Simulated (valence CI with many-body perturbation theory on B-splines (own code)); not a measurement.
Values are calculated unless marked as measured or tabulated.
# Hyperfine factors and g values of Es35+

Level of theory: configuration interaction combined with many-body perturbation theory (CI+MBPT): four valence electrons over a frozen Dirac-Fock core [Kr] 4d10 4f14, radial functions for each j: 11 s, 11 p, 10 d, 8 f, 5 g, 2 h, with the one-electron correlation potential Σ1, the two-electron term Σ2, the three-electron term Σ3, Breit, model QED; selected CI, second order for the rest, scaled by the run's own slope (own B-spline code, finite nucleus).

No measured spectrum was set against this ion. As an estimate, large intervals hold to a few tenths of a per cent, small ones and those within an open d or f shell to about a per cent. The list stops below the first excitations out of the core.

A/g_I is the dipole constant over the nuclear g factor μ/I (μ in nuclear magnetons, uniformly magnetised nucleus), B/Q the quadrupole constant per barn. Both hold the static response of the core; the bare values leave it out. Large factors of s and p1/2 electrons are usually good to 5 to 10 %; those of open d and f shells near neutrality can be off by tens of per cent, and small factors of p3/2, d and f electrons come from cancelling terms and can be off by a factor of two or in sign, in half-filled shells by more. B is blank for J = 1/2, where it vanishes, and for nearly pure S terms. Energies count from the lowest level. Levels with J = 0 are left out.

Levels are named by their leading jj configuration (3d3/2^4 stands for four electrons in 3d with j = 3/2), which in mixed levels can hold well under half, so a name can repeat and another be missing.

```csv
Level,E (cm⁻¹),g,A/g_I (MHz),A/g_I bare,B/Q (MHz/b),B/Q bare
(5s^2 5p1/2 5p3/2) J=1,906360,1.498,-145000,-142000,51400,48900
(5s^2 5p1/2 5p3/2) J=2,930150,1.172,233000,223000,93800,89300
(5s 5p1/2^2 5p3/2) J=2,1564300,1.536,587000,563000,95900,91300
(5s 5p1/2^2 5p3/2) J=1,1643300,1.108,-492000,-475000,62900,59900
(5s^2 5p3/2^2) J=2,1855600,1.322,44700,41200,8890,8510
```

Run time: a run of the calculation behind this needed 1.9 min of wall time on one thread of Arm Neoverse V1. The host was shared with other jobs.
